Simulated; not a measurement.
All-electron atom: the einsteinium ion Es17+ in [Hg] 5f2 (the NIST ground configuration). All-electron calculation, Dirac Kohn-Sham, exchange-only PBE, spin-unpolarised, spherical densities, finite nucleus; open shells fill j = l - 1/2 first; Fermi nuclear charge, rms radius 5.85 fm (estimated from 0.836 A^(1/3) + 0.57 fm). Program: a radial shooting solver on a logarithmic mesh with Libxc functionals. Some entries of the table are withheld. Estimate them.

orbital  occ.  eigenvalue (hartree)  r(max) (bohr)  <1/r> (bohr^-1)
1s1/2       2             -5105.910       0.007067            140.5
2s1/2       2             -991.6359        0.04325            36.18
2p1/2       2             -960.5113        0.03013            36.24
2p3/2       4             -756.5945        0.04002            24.82
3s1/2       2             -265.6279         0.1226            13.04
3p1/2       2             -251.0841            (1)            12.97
3p3/2       4             -203.1919            (2)            9.942
3d3/2       4             -180.2203         0.1011            9.845
3d5/2       6             -170.9469         0.1062            9.285
4s1/2       2             -79.76048         0.2718            5.606
4p1/2       2             -72.99311         0.2669            5.502
4p3/2       4             -60.00948         0.3036            4.464
4d3/2       4             -49.29295         0.2902            4.292
4d5/2       6             -46.97026         0.3004            4.094
4f5/2       6             -32.87232            (3)              (4)
4f7/2       8             -32.22830            (5)              (6)
5s1/2       2             -27.68007         0.5515            2.573
5p1/2       2             -24.86048         0.5621            2.471
5p3/2       4             -21.37411         0.6324            2.090
5d3/2       4             -17.14216         0.6643            1.908
5d5/2       6             -16.58442         0.6848            1.837
6s1/2       2             -12.69306          1.060            1.295
5f5/2       2             -11.61783            (7)            1.542
5f7/2       0             -11.49939            (8)            1.520

Answer. 
(1) 3p1/2 r(max) (bohr): 0.1129
(2) 3p3/2 r(max) (bohr): 0.1323
(3) 4f5/2 r(max) (bohr): 0.2508
(4) 4f5/2 <1/r> (bohr^-1): 3.858
(5) 4f7/2 r(max) (bohr): 0.2552
(6) 4f7/2 <1/r> (bohr^-1): 3.784
(7) 5f5/2 r(max) (bohr): 0.7579
(8) 5f7/2 r(max) (bohr): 0.7680

Cost: the run behind this took 0.18 s (wall time) on one thread (processor not recorded).
